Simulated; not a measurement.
Species: Ce+. Configuration: [Xe] 4f1 5d2. Calculated with a radial shooting solver on a logarithmic mesh with Libxc functionals: scalar-relativistic Kohn-Sham, r2SCAN, spin-polarised, spherical densities, finite nucleus; open shells are filled with parallel spins first (spin-orbit coupling, left out, can overturn this in heavy ions); meta-GGA in the generalised Kohn-Sham scheme; Fermi nuclear charge, rms radius 4.8771 fm.

Local quantities along the radius. ELF = 1/(1 + alpha^2) is the electron localisation function; alpha = (tau - tau_W)/tau_unif compares the Pauli kinetic energy density with that of the uniform gas (summed over spins); 4 pi r^2 rho is in e/bohr; s = |grad rho|/(2 (3 pi^2)^(1/3) rho^(4/3)) is the reduced gradient; r v_xc is r times the local exchange-correlation potential of spin up (hartree bohr, multiplicative part alone). tau is taken from the large components.

r (bohr)	ELF	alpha	4 pi r^2 rho	s	r v_xc
0.001359	0.999	0.02426	4.633	0.7034	-0.1314
0.001827	0.999	0.02541	7.502	0.6289	-0.1566
0.002456	0.999	0.02763	11.92	0.5780	-0.1897
0.003302	0.999	0.03147	18.47	0.5466	-0.2318
0.004439	0.999	0.03796	27.66	0.5325	-0.2837
0.005969	0.998	0.04927	39.59	0.5350	-0.3455
0.008025	0.995	0.07014	53.37	0.5547	-0.4166
0.01079	0.988	0.1122	66.49	0.5934	-0.4954
0.01451	0.959	0.2063	75.01	0.6508	-0.5814
0.0195	0.841	0.4344	75.58	0.7118	-0.6564
0.02622	0.532	0.9372	69.89	0.7067	-0.5883
0.03525	0.325	1.443	67.30	0.5196	-0.6492
0.0474	0.448	1.111	77.94	0.3036	-0.7765
0.06372	0.700	0.6544	95.90	0.3097	-1.006
0.08567	0.722	0.6212	98.01	0.4405	-1.088
0.1152	0.440	1.129	79.99	0.4945	-1.004
0.1549	0.372	1.299	74.74	0.2635	-1.050
0.2082	0.691	0.6691	86.49	0.2667	-1.448
0.2799	0.714	0.6327	68.79	0.5292	-1.425
0.3764	0.235	1.806	35.29	0.6137	-1.044
0.5101	0.509	0.9823	34.04	0.1678	-1.401
0.6858	0.757	0.5671	33.73	0.4226	-1.536
0.922	0.430	1.152	17.50	0.7174	-1.207
1.24	0.310	1.493	9.413	0.5009	-1.196
1.667	0.708	0.6421	7.252	0.5433	-1.269
2.241	0.622	0.7800	3.763	0.9430	-1.164
3.013	0.250	1.732	1.230	1.523	-0.7932
4.05	0.079	3.426	0.3290	2.265	-0.5836
5.445	0.020	7.030	0.07092	4.132	-0.4098
7.321	0.002	23.57	0.008136	10.40	-0.2228
9.843	0.000	157.2	0.0003479	36.52	-0.07278

On this mesh the ELF has minima near r = 0.035, 0.13, 0.44, 1.1 bohr, which separate the shells, and maxima near 0.074 (0.75), 0.24 (0.76), 0.69 (0.76), 1.9 (0.72).

Self-consistent cycle (total energy in hartree, residual of the potential): 1: -8859.978602, 3e+00; 2: -8860.409350, 2e+00; 3: -8860.835869, 4e-01; 4: -8860.902471, 2e-02; 5: -8860.903807, 1e-02; 6: -8860.903881, 1e-03; 7: -8860.903866, 5e-04; 8: -8860.903862, 1e-05; 9: -8860.903863, 4e-06.

The calculation behind this took 0.19 s on one thread of Arm Neoverse V2. The host was shared, so the time is rough.
